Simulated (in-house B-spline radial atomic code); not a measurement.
Spin-orbit splittings of orbital energies (j = l + 1/2 less j = l - 1/2) and ratios of mean radii (lower j over upper j) along the 80-electron series, configuration [Xe] 4f14 5d10 5f1 6s1. Computed with an all-electron radial atomic-structure program (B-spline basis): Dirac-Hartree-Fock, average of the configuration, finite nuclei.

For ions that NIST doesn't list, the configuration is carried over from the isoelectronic series.

```json
{"ion": "Lr23+", "Z": "103", "splitting of 5f (eV)": "4.4671", "radius ratio of 5f": "0.98766", "splitting of 5d (eV)": "21.01", "radius ratio of 5d": "0.96982", "splitting of 5p (eV)": "129.7", "radius ratio of 5p": "0.89031"}
{"ion": "Rf24+", "Z": "104", "splitting of 5f (eV)": "4.8928", "radius ratio of 5f": "0.9875", "splitting of 5d (eV)": "22.492", "radius ratio of 5d": "0.9695", "splitting of 5p (eV)": "139.07", "radius ratio of 5p": "0.88818"}
{"ion": "Db25+", "Z": "105", "splitting of 5f (eV)": "?", "radius ratio of 5f": "?", "splitting of 5d (eV)": "?", "radius ratio of 5d": "?", "splitting of 5p (eV)": "?", "radius ratio of 5p": "?"}
{"ion": "Sg26+", "Z": "106", "splitting of 5f (eV)": "5.8128", "radius ratio of 5f": "0.98718", "splitting of 5d (eV)": "25.668", "radius ratio of 5d": "0.96881", "splitting of 5p (eV)": "159.56", "radius ratio of 5p": "0.88368"}
{"ion": "Bh27+", "Z": "107", "splitting of 5f (eV)": "6.3086", "radius ratio of 5f": "0.98702", "splitting of 5d (eV)": "27.367", "radius ratio of 5d": "0.96845", "splitting of 5p (eV)": "170.73", "radius ratio of 5p": "0.88131"}
{"ion": "Hs28+", "Z": "108", "splitting of 5f (eV)": "6.8292", "radius ratio of 5f": "0.98684", "splitting of 5d (eV)": "29.142", "radius ratio of 5d": "0.96807", "splitting of 5p (eV)": "182.58", "radius ratio of 5p": "0.87885"}
{"ion": "Mt29+", "Z": "109", "splitting of 5f (eV)": "7.3754", "radius ratio of 5f": "0.98667", "splitting of 5d (eV)": "30.998", "radius ratio of 5d": "0.96768", "splitting of 5p (eV)": "195.12", "radius ratio of 5p": "0.87631"}
{"ion": "Ds30+", "Z": "110", "splitting of 5f (eV)": "7.9479", "radius ratio of 5f": "0.98648", "splitting of 5d (eV)": "32.934", "radius ratio of 5d": "0.96727", "splitting of 5p (eV)": "208.42", "radius ratio of 5p": "0.87367"}
{"ion": "Rg31+", "Z": "111", "splitting of 5f (eV)": "8.5473", "radius ratio of 5f": "0.9863", "splitting of 5d (eV)": "34.954", "radius ratio of 5d": "0.96686", "splitting of 5p (eV)": "222.51", "radius ratio of 5p": "0.87095"}
{"ion": "Cn32+", "Z": "112", "splitting of 5f (eV)": "?", "radius ratio of 5f": "?", "splitting of 5d (eV)": "?", "radius ratio of 5d": "?", "splitting of 5p (eV)": "?", "radius ratio of 5p": "?"}
{"ion": "Fl34+", "Z": "114", "splitting of 5f (eV)": "10.515", "radius ratio of 5f": "0.98571", "splitting of 5d (eV)": "41.539", "radius ratio of 5d": "0.96555", "splitting of 5p (eV)": "270.06", "radius ratio of 5p": "0.86218"}
{"ion": "Mc35+", "Z": "115", "splitting of 5f (eV)": "11.23", "radius ratio of 5f": "0.98551", "splitting of 5d (eV)": "43.916", "radius ratio of 5d": "0.96509", "splitting of 5p (eV)": "287.85", "radius ratio of 5p": "0.85905"}
{"ion": "Lv36+", "Z": "116", "splitting of 5f (eV)": "?", "radius ratio of 5f": "?", "splitting of 5d (eV)": "?", "radius ratio of 5d": "?", "splitting of 5p (eV)": "?", "radius ratio of 5p": "?"}
{"ion": "Ts37+", "Z": "117", "splitting of 5f (eV)": "12.753", "radius ratio of 5f": "0.98509", "splitting of 5d (eV)": "48.96", "radius ratio of 5d": "0.96414", "splitting of 5p (eV)": "326.71", "radius ratio of 5p": "0.85246"}
{"ion": "Og38+", "Z": "118", "splitting of 5f (eV)": "13.563", "radius ratio of 5f": "0.98488", "splitting of 5d (eV)": "51.63", "radius ratio of 5d": "0.96366", "splitting of 5p (eV)": "347.93", "radius ratio of 5p": "0.84899"}
```

Problem. Fill in the row of Db25+.

Solution. splitting of 5f (eV): 5.3411; radius ratio of 5f: 0.98735; splitting of 5d (eV): 24.043; radius ratio of 5d: 0.96916; splitting of 5p (eV): 149.02; radius ratio of 5p: 0.88597.

Problem. Fill in the row of Cn32+.

Solution. splitting of 5f (eV): 9.1746; radius ratio of 5f: 0.98611; splitting of 5d (eV): 37.06; radius ratio of 5d: 0.96643; splitting of 5p (eV): 237.45; radius ratio of 5p: 0.86812.

Problem. Fill in the row of Lv36+.

Solution. splitting of 5f (eV): 11.976; radius ratio of 5f: 0.9853; splitting of 5d (eV): 46.389; radius ratio of 5d: 0.96462; splitting of 5p (eV): 306.71; radius ratio of 5p: 0.85581.

Problem. With what power of Z does the column «splitting of 5d (eV)» change over this range?

Solution. A fit of the logarithm of its size against log Z from Z = 103 to 118 has slope 6.60. An unscreened hydrogenic electron would give 4 at low Z; screening makes the apparent power larger near the neutral end, and relativity raises it again at high Z.

Time and hardware: 15 timed runs behind this took 0.92 to 2.2 s of wall time each (median 1.4 s), on one thread (processor not recorded).
